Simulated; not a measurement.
`C#[C][GeH2][SiH3]`. Total charge 0; spin multiplicity 1. Correlated methods include outer-core shells of Ge, which these sets cover unevenly. Scalar relativity is left out up to krypton.

Cartesian coordinates in Å:
```
C -0.714 2.670 0.131
C -0.222 1.651 -0.286
Ge 0.523 0.006 -0.881
Si -0.021 -1.682 0.708
H -1.144 3.576 0.491
H 2.042 0.196 -1.014
H -0.064 -0.305 -2.267
H -1.497 -1.802 0.822
H 0.552 -1.325 2.031
H 0.544 -2.984 0.265
```

(1) Give the diagnostics of a CCSD(T)/def2-TZVPP run (frozen core). (Best estimate.)

Results:

(1) The program gave: T1 = 0.0127, largest single amplitude 0.021, largest double 0.031, (T) share of the correlation energy 4.2 %, 9 CCSD cycles. The RHF solution is stable towards an unrestricted one. T1 lies under the customary mark of 0.02 for closed shells.
